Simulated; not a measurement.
C3H6N, SMILES `C=C[N+]C` (charge 1, multiplicity 3).

Z-matrix (Å, degrees):
```
N
C 1 1.2833
C 2 1.3936 1 124.18
H 3 1.0800 2 119.26 1 179.97
H 3 1.0811 4 119.70 2 -179.99
H 2 1.0973 1 115.41 3 179.91
C 1 1.4013 2 151.70 6 0.08
H 7 1.0934 1 110.12 2 -119.07
H 7 1.0934 8 110.77 1 122.05
H 7 1.1033 8 108.93 9 119.80
```
Charge +1, spin multiplicity 3.

**Question.** Give the CASSCF energy and the corrected energy for frozen-core SC-NEVPT2@CASSCF(2e,2o)/cc-pVTZ // B3LYP-D3(BJ)/def2-TZVP.

**Answer.** 
The CASSCF energy is -171.2593 Ha (the same as ROHF, since a triplet with two electrons in two orbitals is a single configuration) and the corrected energy is -171.8995 Ha.
